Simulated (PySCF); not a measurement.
Species: cis-Pt(CN)2(CNMe)2, C6H6N4Pt (singlet state).
Bonds: Pt1–C2, Pt1–C4, Pt1–C6, Pt1–C12, C2–N3, C4–N5, C6–N7, N7–C8, C12–N13, N13–C14. Hydrogens: H9, H10, H11 on C8; H15, H16, H17 on C14.

Method: PBE0-D3(BJ)/def2-SVP geometry optimisation, gas phase, def2 core potentials past Kr in PySCF 2.14.0; density fitting, grid level 1; the optimiser is geomeTRIC in internal coordinates, started from a GFN2-xTB structure with every atom displaced at random (about 0.03 Å).

Geometry at step 4:
```
atom  x, y, z in Å
Pt1     0.8413    0.8379   -0.0350
C2      2.8343    0.8375   -0.1246
N3      3.9944    0.7603   -0.1830
C4      0.8352    2.8316   -0.0676
N5      0.7150    3.9883   -0.0872
C6     -1.1193    1.0118    0.0492
N7     -2.2460    1.2945    0.0963
C8     -3.5835    1.7296    0.1426
H9     -3.5974    2.8279    0.1963
H10    -4.0854    1.3117    1.0261
H11    -4.1100    1.4078   -0.7671
C12     1.0086   -1.1303   -0.0238
N13     1.2648   -2.2654   -0.0459
C14     1.7148   -3.5978   -0.0322
H15     2.8140   -3.6087   -0.0618
H16     1.3214   -4.1373   -0.9058
H17     1.3693   -4.0999    0.8834
```

Task: Give the atomic forces at this geometry.

Result: 
| atom | Fx (eV/Å) | Fy (eV/Å) | Fz (eV/Å) |
| --- | --- | --- | --- |
| Pt1 | 0.082 | -0.068 | 0.005 |
| C2 | 0.171 | -0.004 | -0.023 |
| N3 | -0.170 | 0.008 | 0.016 |
| C4 | -0.079 | 0.033 | 0.000 |
| N5 | 0.053 | -0.029 | 0.002 |
| C6 | -0.119 | 0.144 | 0.015 |
| N7 | 0.033 | -0.135 | 0.003 |
| C8 | 0.087 | 0.037 | -0.046 |
| H9 | -0.027 | -0.002 | 0.020 |
| H10 | -0.011 | -0.002 | 0.001 |
| H11 | -0.021 | -0.014 | 0.016 |
| C12 | 0.083 | -0.185 | -0.066 |
| N13 | -0.054 | 0.234 | 0.083 |
| C14 | -0.051 | -0.046 | -0.010 |
| H15 | -0.005 | 0.001 | -0.002 |
| H16 | 0.012 | 0.014 | 0.001 |
| H17 | 0.016 | 0.014 | -0.014 |

The largest, 0.25 eV/Å, acts on N13; the rms over all components is 0.072 eV/Å. The forces sum to zero within rounding, as they must for an isolated molecule in no field.

Task: Give the force on N13 in Eh/bohr and in nN.

Result: 0.255 eV/Å ÷ 51.422 = 0.00495 Eh/bohr, and 0.255 eV/Å × 1.602 = 0.41 nN.

Task: How far is this geometry from the end of the optimisation?

Result: 0.010 eV above it, and 0.148 Å rms away after alignment. The bonds farthest from their final lengths, with half the difference of the two atoms' forces along the bond (positive lengthens):

| bond | now (Å) | final (Å) | force along bond (eV/Å) |
| --- | --- | --- | --- |
| Pt1–C12 | 1.975 | 1.972 | +0.06 |
| Pt1–C6 | 1.970 | 1.972 | +0.11 |
| C12–N13 | 1.164 | 1.162 | -0.22 |

The angle farthest from its final value is Pt1–C6–N7, 171.0° against 174.9°.

What follows is the cost of the whole optimisation. On an Arm Neoverse V1 with one thread, shared host with 32 logical CPUs at a one-minute load of 21, this took 4.2 min of wall time and 0.99 GiB of memory at its peak.
